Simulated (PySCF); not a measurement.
## Exercise with solution: dipole moment from atomic charges

Ga(H)(OH)2(OH2) (GaH₅O₃), SMILES O.[OH][GaH][OH] (of its parts, which are bonded in the computed structure), neutral, multiplicity 1. Atoms are numbered in the order given.

```xyz
9

Ga     0.3134     0.3583     0.0000
H      1.7570     0.9435     0.0000
O     -0.7182     0.2541     1.4907
H     -0.4372     0.7704     2.2513
O     -0.7182     0.2541    -1.4907
H     -0.4372     0.7704    -2.2513
O      0.2075    -1.7587     0.0000
H     -0.3829    -1.7947    -0.7754
H     -0.3829    -1.7947     0.7754
```

The structure is a stationary point at ωB97X-D3(BJ)/def2-SVP. The values are those of a single conformer.

Charges (e) from PBE/def2-TZVP (PySCF):

```csv
atom,IAO,Mulliken
Ga1,0.849,0.425
H2,-0.162,-0.087
O3,-0.779,-0.579
H4,0.351,0.298
O5,-0.779,-0.579
H6,0.351,0.298
O7,-0.600,-0.470
H8,0.384,0.347
H9,0.384,0.347
```

The dipole moment of the full density is 0.86 D.

What dipole moment does each set of point charges give, and which comes closer to that of the density?


μ = Σ q r, and 1 e Å = 4.8032 D.
IAO: Σ q r = (0.375, -0.027, 0.000) e Å, |μ| = 1.81 D.
Mulliken: Σ q r = (0.188, -0.184, 0.000) e Å, |μ| = 1.26 D.
Mulliken comes closer in size. Point charges leave out the atoms' own dipoles (lone pairs, polarised bonds); fits to the potential absorb them, partitions of the density don't.
